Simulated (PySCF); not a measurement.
Isomers C₃H₁₀O₂Si₂:

A. `InChI=1S/C3H10O2Si2/c6-5-3-7-1-4-2-7/h7H,1-3H2,6H3`
B. SMILES O[SiH]([C@H]1[Si@H](C)C1)O
C. `O([SiH2]OC)/C=C/[SiH3]`

Spectrum 1. 13C{1H} NMR (computed): δ 70.1 (CH2), 58.8 (CH2).

Spectrum 2. 13C{1H} NMR (computed): δ 154.7 (CH), 101.2 (CH), 52.7 (CH3).

Spectrum 3. 13C{1H} NMR (computed): δ -0.6 (CH), -6.6 (CH2), -7.5 (CH3).

Calculated, not measured (PySCF): geometry from GFN2-xTB, σ from GIAO-PBE0/pcSseg-1. Fast rotation and ring inversion assumed for equivalent nuclei, single conformer, isolated molecule, non-relativistic.

Referencing at the same level of theory: TMS for 13C. Shifts are as computed. Against solution values, carbons near 30 ppm lie about +3 ppm off and those near 130 ppm about +5 ppm. Of 1309 compounds with measured shifts, 239 miss one by over three times the rms of a fit or turn the order of signals round; such compounds aren't used in these exercises.

Q: Which spectrum belongs to which compound?

A: 1–A, 2–C, 3–B.

- Spectrum 1 (A): 2 13C signals; δC 70.1 is an sp3 CH2 bonded to O and Si; δC 58.8 is an sp3 CH2 bonded to O and Si.
- Spectrum 2 (C): 3 13C signals; δC 154.7 is an alkene carbon bearing oxygen; δC 101.2 is a β carbon of an enol-ether or enamine type C=C.
- Spectrum 3 (B): 3 13C signals; δC -0.6 is a three-membered-ring carbon; δC -6.6 is a three-membered-ring carbon.

Time and hardware: 3 timed runs behind this (PBE0/pcSseg-1 NMR shielding; inputs of 17 atoms) took 36 to 95 s of wall time each, on one thread of various Arm Neoverse and Intel Xeon processors. The hosts were shared with other jobs.
